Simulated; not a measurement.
Cl3+, configuration [Ne] 3s2 3p2. Method: Dirac Kohn-Sham, PBE, spin-unpolarised, spherical densities, point nucleus; open shells fill j = l - 1/2 first; computed with a radial shooting solver on a logarithmic mesh with Libxc functionals.

Spin-orbit splittings of the eigenvalues, e(l+1/2) - e(l-1/2), with zeta = 2 splitting/(2l+1) and mean radii in bohr:

[
 {"shell": "2p", "occ.": "6", "splitting (eV)": "1.707", "zeta (eV)": "1.138", "<r> j=l-1/2": "0.4040", "<r> j=l+1/2": "0.4063"},
 {"shell": "3p", "occ.": "2", "splitting (eV)": "0.1842", "zeta (eV)": "0.1228", "<r> j=l-1/2": "1.515", "<r> j=l+1/2": "1.520"},
 {"shell": "3d", "occ.": "0", "splitting (eV)": "0.01136", "zeta (eV)": "0.004546", "<r> j=l-1/2": "1.825", "<r> j=l+1/2": "1.826"}
]

Run time: the calculation behind this needed 0.12 s of wall time on one thread (processor not recorded).
